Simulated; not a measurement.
`CCCCCCl` + `CCCCS` → `CCCCSCCCC` + `CCl`  (substitution at a C–C bond)

Isolated molecules relaxed with PBE0-D4/def2-TZVP; ΔE leaves out vibrations. CCSD(T)/CBS is the MP2 limit (def2-TZVPP, def2-QZVPP) plus CCSD(T) − MP2 in def2-TZVPP, frozen cores. This one scheme is used for every species. Functionals use def2-TZVPP. B3LYP here is the variant with VWN-RPA as its local correlation; programs differ in this. HSE06 is defined as in plane-wave codes. Each species was taken in one conformer, which may not be the lowest.

`CCCCCCl`:

Z-matrix (Å, degrees):
```
C
C 1 1.519
H 1 1.092 2 111.6
H 1 1.094 2 111.1 3 -120.2
H 1 1.093 2 111.0 3 120.2
C 2 1.520 1 112.9 3 -179.8
H 2 1.096 1 109.6 3 -58.0
H 2 1.096 1 109.6 3 58.0
C 6 1.518 2 112.9 1 180.0
H 6 1.095 2 109.5 1 58.0
H 6 1.097 2 109.4 1 -58.0
C 9 1.511 6 114.3 2 179.7
H 9 1.098 6 109.5 2 59.7
H 9 1.095 6 110.1 2 -57.1
Cl 12 1.790 9 112.2 6 65.6
H 12 1.089 9 111.6 6 -175.6
H 12 1.091 9 111.6 6 -53.6
```

`CCCCS`:

Cartesian coordinates in Å:
```
C -1.759 0.362 -1.238
C -1.035 -0.042 0.035
C 0.478 -0.053 -0.130
C 1.198 -0.447 1.145
S 3.000 -0.547 0.985
H -1.464 1.365 -1.558
H -2.842 0.361 -1.100
H -1.528 -0.325 -2.057
H -1.307 0.643 0.846
H -1.371 -1.036 0.351
H 0.818 0.940 -0.445
H 0.764 -0.741 -0.931
H 0.899 -1.451 1.459
H 0.947 0.229 1.965
H 3.202 0.743 0.672
```

`CCCCSCCCC`:

```xyz
27

C     2.510   -1.645   -0.909
C     1.774   -2.646   -0.032
C     0.463   -2.121    0.544
C    -0.601   -1.873   -0.510
S    -2.199   -1.338    0.137
C    -1.787    0.245    0.902
C    -1.239    1.297   -0.042
C    -1.009    2.633    0.649
C    -0.441    3.687   -0.286
H     3.470   -2.044   -1.244
H     2.710   -0.719   -0.361
H     1.938   -1.383   -1.802
H     2.424   -2.940    0.798
H     1.578   -3.561   -0.602
H     0.664   -1.194    1.091
H     0.067   -2.832    1.275
H    -0.830   -2.803   -1.040
H    -0.263   -1.159   -1.264
H    -2.736    0.580    1.333
H    -1.105    0.082    1.742
H    -1.932    1.423   -0.881
H    -0.293    0.953   -0.473
H    -1.955    2.988    1.074
H    -0.331    2.490    1.498
H    -0.286    4.638    0.227
H    -1.114    3.869   -1.128
H     0.522    3.370   -0.697
```

`CCl`:

Z-matrix (Å, degrees):
```
C
Cl 1 1.773
H 1 1.088 2 108.6
H 1 1.087 2 108.7 3 -120.0
H 1 1.088 2 108.7 3 120.0
```

```json
{"level": "LDA (SPW92)", "ΔE (kJ/mol)": "15.9", "difference from CCSD(T)/CBS": "3.3"}
{"level": "PBE-D4", "ΔE (kJ/mol)": "10.0", "difference from CCSD(T)/CBS": "-2.6"}
{"level": "revPBE-D4", "ΔE (kJ/mol)": "7.4", "difference from CCSD(T)/CBS": "-5.2"}
{"level": "BLYP-D4", "ΔE (kJ/mol)": "8.7", "difference from CCSD(T)/CBS": "-3.9"}
{"level": "r2SCAN-D4", "ΔE (kJ/mol)": "12.9", "difference from CCSD(T)/CBS": "0.3"}
{"level": "B97M-V", "ΔE (kJ/mol)": "14.3", "difference from CCSD(T)/CBS": "1.7"}
{"level": "PBE0-D4", "ΔE (kJ/mol)": "11.9", "difference from CCSD(T)/CBS": "-0.7"}
{"level": "B3LYP-D4", "ΔE (kJ/mol)": "10.9", "difference from CCSD(T)/CBS": "-1.7"}
{"level": "r2SCANh-D4", "ΔE (kJ/mol)": "13.2", "difference from CCSD(T)/CBS": "0.6"}
{"level": "r2SCAN0-D4", "ΔE (kJ/mol)": "13.8", "difference from CCSD(T)/CBS": "1.2"}
{"level": "HSE06-D4", "ΔE (kJ/mol)": "12.1", "difference from CCSD(T)/CBS": "-0.5"}
{"level": "BHLYP-D4", "ΔE (kJ/mol)": "13.7", "difference from CCSD(T)/CBS": "1.1"}
{"level": "CAM-B3LYP-D4", "ΔE (kJ/mol)": "14.4", "difference from CCSD(T)/CBS": "1.8"}
{"level": "ωB97X-V", "ΔE (kJ/mol)": "13.2", "difference from CCSD(T)/CBS": "0.6"}
{"level": "ωB97M-V", "ΔE (kJ/mol)": "13.0", "difference from CCSD(T)/CBS": "0.4"}
{"level": "B2PLYP", "ΔE (kJ/mol)": "16.2", "difference from CCSD(T)/CBS": "3.6"}
{"level": "PBE-QIDH", "ΔE (kJ/mol)": "15.2", "difference from CCSD(T)/CBS": "2.6"}
{"level": "PBE", "ΔE (kJ/mol)": "15.7", "difference from CCSD(T)/CBS": "3.1"}
{"level": "revPBE", "ΔE (kJ/mol)": "17.1", "difference from CCSD(T)/CBS": "4.5"}
{"level": "BLYP", "ΔE (kJ/mol)": "18.5", "difference from CCSD(T)/CBS": "5.9"}
{"level": "r2SCAN", "ΔE (kJ/mol)": "15.5", "difference from CCSD(T)/CBS": "2.9"}
{"level": "r2SCANh", "ΔE (kJ/mol)": "16.0", "difference from CCSD(T)/CBS": "3.4"}
{"level": "r2SCAN0", "ΔE (kJ/mol)": "16.7", "difference from CCSD(T)/CBS": "4.1"}
{"level": "HSE06", "ΔE (kJ/mol)": "17.3", "difference from CCSD(T)/CBS": "4.7"}
{"level": "BHLYP", "ΔE (kJ/mol)": "20.7", "difference from CCSD(T)/CBS": "8.1"}
{"level": "CAM-B3LYP", "ΔE (kJ/mol)": "20.1", "difference from CCSD(T)/CBS": "7.5"}
{"level": "RPA@PBE/def2-TZVPP", "ΔE (kJ/mol)": "15.2", "difference from CCSD(T)/CBS": "2.6"}
{"level": "HF/def2-SVP", "ΔE (kJ/mol)": "34.1", "difference from CCSD(T)/CBS": "21.5"}
{"level": "MP2/def2-SVP", "ΔE (kJ/mol)": "23.3", "difference from CCSD(T)/CBS": "10.7"}
{"level": "CCSD/def2-SVP", "ΔE (kJ/mol)": "28.1", "difference from CCSD(T)/CBS": "15.5"}
{"level": "CCSD(T)/def2-SVP", "ΔE (kJ/mol)": "26.1", "difference from CCSD(T)/CBS": "13.5"}
{"level": "HF/def2-TZVPP", "ΔE (kJ/mol)": "25.0", "difference from CCSD(T)/CBS": "12.4"}
{"level": "MP2/def2-TZVPP", "ΔE (kJ/mol)": "11.3", "difference from CCSD(T)/CBS": "-1.3"}
{"level": "CCSD/def2-TZVPP", "ΔE (kJ/mol)": "17.1", "difference from CCSD(T)/CBS": "4.5"}
{"level": "CCSD(T)/def2-TZVPP", "ΔE (kJ/mol)": "14.4", "difference from CCSD(T)/CBS": "1.8"}
{"level": "HF/def2-QZVPP", "ΔE (kJ/mol)": "24.7", "difference from CCSD(T)/CBS": "12.1"}
{"level": "SCS-MP2/def2-QZVPP", "ΔE (kJ/mol)": "12.7", "difference from CCSD(T)/CBS": "0.1"}
{"level": "HF/CBS(def2)", "ΔE (kJ/mol)": "24.7", "difference from CCSD(T)/CBS": "12.1"}
{"level": "MP2/CBS(def2)", "ΔE (kJ/mol)": "9.5", "difference from CCSD(T)/CBS": "-3.1"}
{"level": "CCSD/CBS(def2)", "ΔE (kJ/mol)": "15.3", "difference from CCSD(T)/CBS": "2.7"}
{"level": "CCSD(T)/CBS", "ΔE (kJ/mol)": "12.6", "difference from CCSD(T)/CBS": "0"}
```

Largest T1 diagnostic among the species: 0.009.

At CCSD(T), def2-SVP lies +13.5 kJ/mol from the extrapolated value and def2-TZVPP +1.8 kJ/mol. Leaving LDA and LC-ωPBE aside and taking each functional with its dispersion term where it has one, the values spread over 8.8 kJ/mol, from revPBE-D4 to B2PLYP. In def2-TZVPP, CCSD(T) changes the Hartree–Fock value by −10.6 kJ/mol (the triples alone add −2.7 kJ/mol) and MP2 changes it by −13.7 kJ/mol.

CCSD(T)/CBS has its own doubt, a few kJ/mol and more with outer-core shells, so smaller differences from it don't rank the levels.

Wall-clock times of runs on species here (5 to 27 atoms): HSE06-D4/def2-TZVPP single point, 1.6 s on 2 threads; PBE0-D4/def2-TZVPP single point (4 runs), 1.3 to 12 s each on 2 to 5 threads, plus one NVIDIA H100 GPU for 2 of the runs; r2SCAN0-D4/def2-TZVPP single point (4 runs), 2.6 to 12 s each on 2 to 5 threads, plus one NVIDIA H100 GPU for 2 of the runs; LC-wPBE/def2-TZVPP single point (2 runs), 2.5 to 13 s each on one NVIDIA H100 GPU, with 2 to 5 threads; PBE0-D4/def2-TZVP relaxation (4 runs), 6.5 s to 1.8 min each on 2 to 5 threads, plus one NVIDIA H100 GPU for 2 of the runs; PBE0-D4/def2-TZVP vibrational analysis (2 runs), 16 s to 4.7 min each on 2 to 4 threads. They ran on AMD EPYC 7R13 or Arm Neoverse V1 (where recorded). Some hosts and some GPUs were shared, and the program was a development build.
